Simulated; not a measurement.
Species: the holmium ion Ho4+. Configuration: [Xe] 4f9 (the NIST ground configuration). Method: Dirac Kohn-Sham, LDA (Slater exchange, Perdew-Wang correlation), spin-unpolarised, spherical densities, point nucleus; open shells fill j = l - 1/2 first; computed with a radial shooting solver on a logarithmic mesh with Libxc functionals.

Normalised radial functions P(r) = r R(r) (large component), r in bohr:

```
   r/bohr * 4d5/2, o 5s1/2, + 4f5/2 (the largest magnitude, 1.4, reaches the edge; | marks zero, & curves that meet)
0.0008651                             &o
 0.001154                             &o
 0.001539                             &o
 0.002036                             & o
 0.002716                             & o
 0.003622                             & o
 0.004831                             &  o
 0.006444                             &  o
 0.008526                             &  o
  0.01137                             &  o
  0.01517                             &  o
  0.02023                             +&
  0.02698                            o+*
   0.0357                          o  +  *
  0.04761                        o    +    *
  0.06351                        o    |+      *
   0.0847                          o  |+          *
    0.113                             | o+           *
   0.1495                             |    + o        *
   0.1994                             |      o +*
   0.2659                          * o|              +
   0.3546           *       o         |                   +
    0.473  *                o         |                     +
   0.6309   *                         |o                    +
   0.8347            *                |              o  +
    1.113                     *       |           +        o
    1.485                           * |      +        o
    1.981                             *   +   o
    2.642                             *+o
    3.495                             &
    4.662                             &
    6.218                             &
```

4d5/2: eigenvalue -210.25 eV, 1 radial node at r = 0.252 bohr, <r> = 0.597 bohr, 90 % of the charge inside 0.896 bohr. 5s1/2: eigenvalue -97.361 eV, 4 radial nodes at r = 0.0251, 0.0996, 0.260, 0.613 bohr, <r> = 1.22 bohr, 90 % of the charge inside 1.75 bohr. 4f5/2: eigenvalue -56.412 eV, 0 radial nodes, <r> = 0.740 bohr, 90 % of the charge inside 1.24 bohr.

The calculation behind this took 0.17 s on one thread (processor not recorded).
